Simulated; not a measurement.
`BCB(N)[SiH3]` + `[SiH3]N[SiH3]` → `BN([SiH3])[SiH3]` + `CB(N)[SiH3]` at 700 K and 1 bar (ligand exchange at a B–C bond).

Calculated with an electronic-structure code (gas phase, PBE0-D4/def2-TZVP geometries, no zero-point term in ΔE). CCSD(T)/CBS adds triple-zeta CCSD(T) − MP2 to the extrapolated MP2 energy (def2 sets, frozen cores). This one scheme is used for every species. Each species was taken in one conformer, which may not be the lowest.

```csv
species,CCSD(T)/CBS energy (Eh),H − E (kJ/mol),S (J/(mol·K))
`BCB(N)[SiH3]`,-436.86385,371.4,518.7
`[SiH3]N[SiH3]`,-637.10515,245.6,444.2
`BN([SiH3])[SiH3]`,-662.52490,292.0,480.2
`CB(N)[SiH3]`,-411.48616,325.3,460.3
```

H − E and S are ideal-gas, rigid-rotor, harmonic terms from PBE0-D4/def2-TZVP, for one conformer and one mirror image of each species. 1 Eh = 2625.50 kJ/mol, R = 8.31446 J/(mol·K).

By hand: ΔE, ΔH, ΔS and ΔG.

ΔE = (-662.52490) + (-411.48616) − (-436.86385) − (-637.10515) = -0.04206 Eh = -110.4 kJ/mol. Δ(H − E) = 292.0 + 325.3 − 371.4 − 245.6 = 0.3, so ΔH = -110.1 kJ/mol. ΔS = 480.2 + 460.3 − 518.7 − 444.2 = -22.4 J/(mol·K). ΔG = -110.1 − 700 × (-22.4)/1000 = -94.4 kJ/mol.

By hand: the equilibrium constant, and the temperature at which ΔG would vanish if ΔH and ΔS stayed fixed.

log₁₀ K = −ΔG/(RT ln 10) = 7.0. ΔG = 0 at ΔH/ΔS = 4915 K, far beyond where these terms or the molecules hold.

ΔH outweighs TΔS. A doubt of 5 kJ/mol in ΔE shifts log₁₀ K by 0.4 here. Other conformers and mirror images would add mixing entropy, several J/(mol·K) or more a flexible species. Modes under 60 cm⁻¹, often nearly free rotors, make the harmonic entropy too high. These are equilibria of isolated gas molecules and say nothing of rates. Largest T1 diagnostic: 0.013 (customary marks: 0.02 for closed shells, 0.045 for open ones).

Wall-clock times of runs on species here (10 to 14 atoms): PBE0-D4/def2-TZVP relaxation (4 runs), 54 to 70 s each; PBE0-D4/def2-TZVP vibrational analysis (4 runs), 2.3 to 3.9 min each. They ran on 2 to 4 threads of various Arm Neoverse and Intel Xeon processors (where recorded). Some hosts were shared with other jobs. The program was a development build.
